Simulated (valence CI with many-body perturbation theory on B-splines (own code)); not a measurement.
## E1 line list for Mc100+

Level of theory: valence CI with perturbative core correlation (CI+MBPT): five valence electrons over a frozen Dirac-Fock core [Ne], a basis of 11 s, 11 p, 10 d, 8 f, 5 g, 2 h functions for each j, with the one-electron correlation potential Σ1, the two-electron term Σ2, the three-electron term Σ3, Breit, model QED; selected CI, second order for the rest, scaled by the run's own slope (own B-spline code, finite nucleus).

No measured spectrum was set against this ion. As an estimate, large intervals hold to a few tenths of a per cent, small ones and those within an open d or f shell to about a per cent. Among the levels kept, up to 4000 cm⁻¹ of a level comes from second order outside the variational space, and about a tenth of that is noise between levels of different J, which matters for small intervals. The start configuration was taken from a lighter ion of the sequence.

Lines 151 to 200 of 534 in falling wavelength, among levels below 636.74 Ry, chosen from the strongest by gf and those to the six lowest levels. Wavelengths and rates use the calculated energies. Electric multipoles are in the length gauge, E1 and E2 with the static RPA response of the core. Weak lines are less certain than strong ones. Lines between different terms over intervals too small for the method are left out, as are lines whose strength nearly cancels.

Levels are named by their leading jj configuration (3d3/2^4 stands for four electrons in 3d with j = 3/2), which in mixed levels can hold well under half, so a name can repeat and another be missing. Letters in brackets count levels of one name in rising energy.

```tsv
λ vac (nm)	Upper	Lower	A (s⁻¹)	S (a.u.) with core polarisation	S without
0.3287	(3s 3p1/2 3p3/2^2 3d3/2) J=1/2 [a]	(3s^2 3p1/2 3p3/2 3d3/2) J=1/2 [a]	3.96e+13	1.39e-03	1.40e-03
0.3286	(3s 3p1/2 3p3/2^2 3d5/2) J=9/2 [a]	(3s^2 3p1/2 3p3/2 3d5/2) J=7/2 [a]	4.47e+13	7.83e-03	7.91e-03
0.3284	(3s 3p1/2 3p3/2^2 3d5/2) J=1/2 [b]	(3s^2 3p1/2 3p3/2 3d5/2) J=3/2 [b]	3.16e+13	1.11e-03	1.12e-03
0.3283	(3s 3p1/2 3p3/2^2 3d3/2) J=5/2 [c]	(3s^2 3p1/2 3p3/2 3d3/2) J=3/2 [c]	1.23e+13	1.29e-03	1.30e-03
0.3283	(3s 3p1/2 3p3/2^2 3d3/2) J=5/2 [a]	(3s^2 3p1/2 3p3/2 3d3/2) J=3/2 [b]	1.96e+13	2.05e-03	2.07e-03
0.3279	(3s 3p1/2 3p3/2^2 3d5/2) J=7/2 [a]	(3s^2 3p1/2 3p3/2 3d5/2) J=7/2 [a]	3.28e+13	4.57e-03	4.61e-03
0.3276	(3s 3p1/2 3p3/2^2 3d3/2) J=3/2 [a]	(3s^2 3p1/2 3p3/2 3d3/2) J=3/2 [a]	2.19e+13	1.52e-03	1.53e-03
0.3275	(3p1/2^2 3p3/2^2 3d3/2) J=7/2	(3s 3p1/2^2 3p3/2 3d3/2) J=5/2 [b]	1.34e+13	1.86e-03	1.88e-03
0.3275	(3s 3p1/2 3p3/2^2 3d3/2) J=3/2 [e]	(3s^2 3p1/2 3p3/2 3d3/2) J=1/2 [b]	3.39e+13	2.35e-03	2.38e-03
0.3273	(3s 3p1/2 3p3/2^2 3d3/2) J=5/2 [a]	(3s^2 3p1/2 3p3/2 3d3/2) J=5/2 [a]	1.22e+13	1.26e-03	1.28e-03
0.3267	(3s 3p1/2^2 3p3/2 3d3/2) J=5/2 [a]	(3s^2 3p1/2^2 3d3/2) J=3/2	7.88e+11	8.14e-05	8.23e-05
0.3267	(3s 3p1/2 3p3/2^2 3d5/2) J=11/2	(3s^2 3p1/2 3p3/2 3d5/2) J=9/2	3.69e+13	7.62e-03	7.70e-03
0.3267	(3s 3p1/2 3p3/2^3) J=3/2 [a]	(3s^2 3p1/2 3p3/2^2) J=5/2	1.54e+12	1.06e-04	1.08e-04
0.3266	(3s 3p1/2 3p3/2^2 3d5/2) J=1/2 [a]	(3s^2 3p1/2 3p3/2 3d5/2) J=3/2 [a]	4.93e+13	1.70e-03	1.71e-03
0.3265	(3s 3p1/2^2 3p3/2 3d3/2) J=3/2 [a]	(3s^2 3p1/2^2 3d3/2) J=3/2	5.90e+12	4.05e-04	4.09e-04
0.3264	(3s 3p1/2 3p3/2^2 3d5/2) J=9/2 [b]	(3s^2 3p1/2 3p3/2 3d5/2) J=9/2	2.75e+13	4.72e-03	4.76e-03
0.3263	(3s 3p1/2^2 3p3/2 3d5/2) J=5/2	(3s^2 3p1/2^2 3d5/2) J=5/2	1.99e+13	2.05e-03	2.07e-03
0.3261	(3s 3p1/2^2 3p3/2^2) J=5/2	(3s^2 3p1/2^2 3p3/2) J=3/2	2.74e+13	2.81e-03	2.84e-03
0.3261	(3s 3p1/2 3p3/2^2 3d5/2) J=7/2 [b]	(3s^2 3p1/2 3p3/2 3d5/2) J=5/2 [b]	1.53e+13	2.10e-03	2.12e-03
0.3259	(3s 3p1/2^2 3p3/2 3d3/2) J=1/2 [a]	(3s^2 3p1/2^2 3d3/2) J=3/2	8.95e+11	3.06e-05	3.09e-05
0.3259	(3s 3p1/2 3p3/2^2 3d3/2) J=5/2 [a]	(3s^2 3p1/2 3p3/2 3d3/2) J=3/2 [a]	1.85e+13	1.90e-03	1.92e-03
0.3257	(3s 3p1/2 3p3/2^2 3d3/2) J=7/2 [c]	(3s^2 3p1/2 3p3/2 3d3/2) J=5/2 [b]	7.56e+13	1.03e-02	1.04e-02
0.3257	(3s 3p1/2 3p3/2^2 3d5/2) J=9/2 [c]	(3s^2 3p1/2 3p3/2 3d5/2) J=7/2 [b]	4.19e+13	7.14e-03	7.21e-03
0.3256	(3s 3p1/2 3p3/2^2 3d3/2) J=7/2 [a]	(3s^2 3p1/2 3p3/2 3d3/2) J=5/2 [a]	6.31e+13	8.60e-03	8.68e-03
0.3253	(3s 3p1/2 3p3/2^3) J=3/2 [a]	(3s^2 3p1/2 3p3/2^2) J=3/2	8.17e+13	5.55e-03	5.60e-03
0.3253	(3s 3p1/2 3p3/2^2 3d3/2) J=5/2 [e]	(3s^2 3p1/2 3p3/2 3d3/2) J=3/2 [c]	3.33e+13	3.39e-03	3.43e-03
0.3253	(3s 3p1/2 3p3/2^2 3d3/2) J=9/2	(3s^2 3p1/2 3p3/2 3d3/2) J=7/2	6.46e+13	1.10e-02	1.11e-02
0.3253	(3s 3p1/2^2 3p3/2 3d5/2) J=7/2 [a]	(3s^2 3p1/2^2 3d5/2) J=5/2	2.14e+12	2.91e-04	2.94e-04
0.3252	(3s 3p1/2 3p3/2 3d3/2^2) J=3/2 [g]	(3s^2 3p1/2 3d3/2^2) J=3/2	4.01e+13	2.72e-03	2.74e-03
0.3252	(3s 3p1/2 3p3/2^2 3d5/2) J=3/2 [b]	(3s^2 3p1/2 3p3/2 3d5/2) J=5/2 [b]	2.17e+13	1.47e-03	1.49e-03
0.3251	(3s 3p1/2 3p3/2^2 3d5/2) J=5/2 [d]	(3s^2 3p1/2 3p3/2 3d5/2) J=3/2 [b]	1.00e+13	1.02e-03	1.03e-03
0.3248	(3s 3p1/2 3p3/2^2 3d5/2) J=7/2 [c]	(3s^2 3p1/2 3p3/2 3d5/2) J=5/2 [b]	4.20e+13	5.68e-03	5.74e-03
0.3247	(3s 3p1/2 3p3/2^2 3d5/2) J=5/2 [a]	(3s^2 3p1/2 3p3/2 3d5/2) J=3/2 [a]	3.28e+13	3.33e-03	3.36e-03
0.3245	(3p1/2^2 3p3/2^2 3d3/2) J=1/2	(3s 3p1/2^2 3p3/2 3d3/2) J=1/2 [b]	6.99e+13	2.36e-03	2.38e-03
0.3245	(3s 3p1/2 3p3/2^2 3d5/2) J=3/2 [c]	(3s^2 3p1/2 3p3/2 3d5/2) J=1/2	4.63e+13	3.12e-03	3.15e-03
0.3245	(3s 3p1/2^2 3p3/2 3d5/2) J=3/2 [a]	(3s^2 3p1/2^2 3d5/2) J=5/2	1.43e+13	9.63e-04	9.72e-04
0.3244	(3s 3p1/2 3p3/2^2 3d5/2) J=5/2 [c]	(3s^2 3p1/2 3p3/2 3d5/2) J=5/2 [b]	4.33e+13	4.38e-03	4.42e-03
0.3243	(3s 3p1/2 3p3/2^2 3d3/2) J=3/2 [b]	(3s^2 3p1/2 3p3/2 3d3/2) J=3/2 [b]	2.75e+13	1.85e-03	1.87e-03
0.3242	(3s 3p1/2 3p3/2^2 3d5/2) J=3/2 [a]	(3s^2 3p1/2 3p3/2 3d5/2) J=5/2 [a]	5.65e+13	3.81e-03	3.84e-03
0.3242	(3s 3p1/2 3p3/2^2 3d3/2) J=3/2 [b]	(3s^2 3p1/2 3p3/2 3d3/2) J=1/2 [a]	3.13e+13	2.10e-03	2.12e-03
0.3242	(3s 3p1/2 3p3/2^2 3d3/2) J=1/2 [c]	(3s^2 3p1/2 3p3/2 3d3/2) J=3/2 [c]	5.19e+13	1.74e-03	1.76e-03
0.3241	(3s 3p1/2 3p3/2 3d3/2^2) J=3/2 [g]	(3s^2 3p1/2 3d3/2^2) J=1/2	3.08e+13	2.07e-03	2.09e-03
0.3240	(3s 3p1/2 3p3/2^2 3d5/2) J=5/2 [b]	(3s^2 3p1/2 3p3/2 3d5/2) J=5/2 [a]	1.32e+13	1.33e-03	1.34e-03
0.3240	(3s 3p1/2 3p3/2^2 3d5/2) J=7/2 [b]	(3s^2 3p1/2 3p3/2 3d5/2) J=5/2 [a]	3.96e+13	5.32e-03	5.37e-03
0.3239	(3s 3p1/2 3p3/2^2 3d5/2) J=5/2 [e]	(3s^2 3p1/2 3p3/2 3d5/2) J=3/2 [b]	5.20e+13	5.24e-03	5.29e-03
0.3238	(3s 3p1/2 3p3/2^2 3d3/2) J=3/2 [g]	(3s^2 3p1/2 3p3/2 3d3/2) J=3/2 [c]	5.68e+13	3.80e-03	3.84e-03
0.3237	(3s 3p1/2 3p3/2^2 3d5/2) J=5/2 [d]	(3s^2 3p1/2 3p3/2 3d5/2) J=7/2 [b]	2.79e+13	2.80e-03	2.83e-03
0.3236	(3s 3p1/2 3p3/2^2 3d3/2) J=1/2 [c]	(3s^2 3p1/2 3p3/2 3d3/2) J=1/2 [b]	9.69e+13	3.24e-03	3.28e-03
0.3235	(3s 3p1/2 3p3/2^2 3d5/2) J=5/2 [b]	(3s^2 3p1/2 3p3/2 3d5/2) J=3/2 [a]	1.29e+13	1.29e-03	1.30e-03
0.3235	(3s 3p1/2 3p3/2^2 3d5/2) J=1/2 [c]	(3s^2 3p1/2 3p3/2 3d5/2) J=1/2	4.09e+13	1.37e-03	1.38e-03
```

Cost: the calculation behind this took 2.8 min of wall time on one thread of Arm Neoverse V1. The host was shared with other jobs.
